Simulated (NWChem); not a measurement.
|  | SMILES | formula | geometry optimised at |
|---|---|---|---|
| A | O([SeH])C | CH4OSe | PBE0/def2-SVP |
| B | F[SiH2]N=C=O | CH2FNOSi | PBE-D3(BJ)/def2-SVP |
| C | C#CCN[SiH3] | C3H7NSi | PBE0/def2-SVP |
| D | [NH2][GeH3] | GeNH5 | PBE-D3(BJ)/def2-SVP |

Question: Rank by dipole moment, lowest first, as NWChem gives it at PBE0/6-311G**. Flexible species stand in one conformer each, which need not be the lowest.

Answer: C (0.78 D), D (1.33 D), A (1.59 D), B (2.00 D)
